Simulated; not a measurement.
Species: At3+. Configuration: [Xe] 4f14 5d10 6p(up 1.5, down 1.5) 6s(up 0.5, down 0.5) (fractional occupations, a model configuration). Method: scalar-relativistic Kohn-Sham, PBEsol, spin-polarised, spherical densities, finite nucleus; Fermi nuclear charge, rms radius 5.5391 fm; computed with a radial shooting solver on a logarithmic mesh with Libxc functionals.

Normalised radial functions P(r) = r R(r), r in bohr:

r	5p	5d
0.001676	0.0082	0.0001
0.002623	0.0169	0.0002
0.004105	0.0344	0.0006
0.006425	0.0682	0.0021
0.01006	0.1286	0.0067
0.01574	0.2213	0.0205
0.02444	0.3206	0.0570
0.03825	0.3329	0.1423
0.05987	0.0945	0.2864
0.09371	-0.3565	0.3929
0.1467	-0.4004	0.1936
0.2296	0.3807	-0.3640
0.3593	0.5920	-0.5084
0.5579	-0.6237	0.3039
0.8733	-1.2471	1.0595
1.367	-0.5675	0.8149
2.139	-0.0781	0.2569
3.348	-0.0023	0.0279
5.241	0.0000	0.0006

5p: eigenvalue -148.77 eV, 3 radial nodes at r = 0.0662, 0.190, 0.459 bohr, <r> = 0.894 bohr, 90 % of the charge inside 1.28 bohr. 5d: eigenvalue -71.228 eV, 2 radial nodes at r = 0.174, 0.490 bohr, <r> = 1.11 bohr, 90 % of the charge inside 1.64 bohr.

The run behind this took 0.38 s on one thread (processor not recorded).
